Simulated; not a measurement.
The numbers below are computed, except where a source is named.
All-electron atom: Er3+ in [Xe] 4f10 6s1 (not the ground configuration).

Level of theory: Dirac Kohn-Sham, XLYP, spin-unpolarised, spherical densities, point nucleus; open shells fill j = l - 1/2 first (a radial shooting solver on a logarithmic mesh with Libxc functionals).

Energy parts (eV):
part                      energy
total                 -356450.30
kinetic                393566.40
electron-nucleus      -879228.20
Hartree                136812.76
exchange-correlation    -7601.25

Orbitals (lengths in bohr, moments of r in powers of bohr; r(90%) holds 90 % of the orbital's charge):
orbital  occ.  eigenvalue (eV)  r(90%)      <r^2>  small-component weight
1s1/2       2        -57362.73  0.0369  0.0005677                6.48e-02
2s1/2       2        -9668.420   0.134   0.008773                1.45e-02
2p1/2       2        -9210.399   0.118   0.006329                1.45e-02
2p3/2       4        -8293.169   0.128   0.007548                1.33e-02
3s1/2       2        -2202.173   0.330    0.05794                4.66e-03
3p1/2       2        -2001.360   0.323    0.05363                4.60e-03
3p3/2       4        -1808.782   0.342    0.06048                4.26e-03
3d3/2       4        -1465.508   0.314    0.04765                4.15e-03
3d5/2       6        -1423.438   0.319    0.04954                4.05e-03
4s1/2       2        -470.5441   0.729     0.2904                1.51e-03
4p1/2       2        -390.2532   0.751     0.3029                1.42e-03
4p3/2       4        -346.5876   0.795     0.3402                1.30e-03
4d3/2       4        -214.3830   0.861     0.3816                1.12e-03
4d5/2       6        -206.3948   0.877     0.3960                1.09e-03
5s1/2       2         -89.0332    1.73      1.635                3.32e-04
5p1/2       2         -65.9834    1.94      2.005                2.72e-04
5p3/2       4         -59.6330    2.07      2.282                2.41e-04
4f5/2       6         -46.4275    1.22     0.6698                7.05e-04
4f7/2       4         -45.2015    1.24     0.6896                6.92e-04
5d3/2       0         -29.4209    2.92      4.317                1.28e-04
5d5/2       0         -28.7903    2.98      4.489                1.23e-04
6s1/2       1         -26.2821    4.06      9.131                6.95e-05
6p1/2       0         -20.7640    4.68      12.06                5.47e-05
6p3/2       0         -19.6925    4.90      13.26                5.09e-05

The highest occupied level is 6s1/2 at -26.282 eV. The configuration is held as typed, so some empty levels lie below it. The density falls to 0.001 e/bohr^3 at r = 3.92 bohr.

The calculation behind this took 0.2 s on one thread (processor not recorded).
